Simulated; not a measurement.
Lv, 116 electrons, occupied as [Rn] 5f14 6d10 7s2 7p4 (a chosen configuration; the ground configuration is not known).

All-electron calculation, Dirac Kohn-Sham, OLYP, spin-unpolarised, spherical densities, finite nucleus; open shells are shared between the two j in proportion to 2j + 1; Fermi nuclear charge, rms radius 6.12 fm (estimated from 0.836 A^(1/3) + 0.57 fm). Program: a radial shooting solver on a logarithmic mesh with Libxc functionals.

Energy parts (hartree):
| part | energy |
|---|---|
| total | -52253.4218 |
| kinetic | 77921.4314 |
| electron-nucleus | -147762.1073 |
| Hartree | 18358.6683 |
| exchange-correlation | -771.4142 |

Orbitals (lengths in bohr, moments of r in powers of bohr; <r^-3> diverges for s and p1/2; r(max) is where P^2 peaks):
orbital     occ.  eigenvalue (hartree)  <r^-3>      <r^4>      <r^2>    r(max)  small-component weight
1s1/2          2             -7752.552       -  4.952e-08  0.0001238  0.004764                2.25e-01
2s1/2          2             -1604.473       -  5.760e-06   0.001744   0.03223                5.63e-02
2p1/2          2             -1570.364       -  2.896e-06   0.001095   0.02033                5.73e-02
2p3/2          4             -1081.099   85110  9.975e-06   0.002242   0.03314                4.19e-02
3s1/2          2             -433.9048       -  0.0002100    0.01164   0.09351                1.98e-02
3p1/2          2             -415.8072       -  0.0001660    0.01005   0.08445                2.00e-02
3p3/2          4             -296.7287   23560  0.0004034    0.01603    0.1091                1.54e-02
3d3/2          4             -267.0319    4283  0.0002403    0.01167   0.08217                1.53e-02
3d5/2          6             -247.6658    2753  0.0002983    0.01316   0.08806                1.44e-02
4s1/2          2             -126.4521       -   0.003926    0.05234    0.2075                7.81e-03
4p1/2          2             -117.2565       -   0.003717    0.05032    0.2012                7.77e-03
4p3/2          4             -82.90085    7029   0.007919    0.07408    0.2460                5.99e-03
4d3/2          4             -68.32763    1260   0.007387    0.06980    0.2319                5.76e-03
4d5/2          6             -63.00971   778.0   0.008796    0.07639    0.2431                5.41e-03
4f5/2          6             -43.92657   214.3   0.006973    0.06452    0.1975                5.05e-03
4f7/2          8             -42.34189   192.5   0.007559    0.06738    0.2022                4.91e-03
5s1/2          2             -34.21151       -    0.05527     0.1997    0.4114                3.03e-03
5p1/2          2             -29.96791       -    0.05907     0.2050    0.4132                2.93e-03
5p3/2          4             -19.85369    2064     0.1236     0.2970    0.4960                2.20e-03
5d3/2          4             -13.60469   338.7     0.1575     0.3293    0.5094                1.95e-03
5d5/2          6             -12.21127   204.7     0.1885     0.3602    0.5319                1.81e-03
5f5/2          6              -4.74361   43.97     0.3466     0.4640    0.5613                1.39e-03
5f7/2          8              -4.42867   38.85     0.3809     0.4859    0.5731                1.33e-03
6s1/2          2              -6.94431       -     0.8715     0.7926    0.8026                9.60e-04
6p1/2          2              -5.32027       -      1.102     0.8837    0.8348                8.66e-04
6p3/2          4              -3.00624   444.4      2.677      1.368     1.022                5.75e-04
6d3/2          4              -1.07728   52.10      6.852      2.090     1.180                3.80e-04
6d5/2          6              -0.87049   29.66      9.111      2.392     1.247                3.34e-04
7s1/2          2              -0.77078       -      27.55      4.310     1.743                1.86e-04
7p1/2    1.33333              -0.38086       -      59.93      6.126     1.971                1.29e-04
7p3/2    2.66667              -0.13811   36.78      316.4      13.29     2.689                5.77e-05

The highest occupied level is 7p3/2 at -3.758 eV. Summed over all electrons, <r^2> = 98.32 bohr^2, which gives a Langevin (diamagnetic) susceptibility term of -77.9 x 10^-6 cm^3/mol.

Cost: the calculation behind this took 0.27 s of wall time on one thread (processor not recorded).
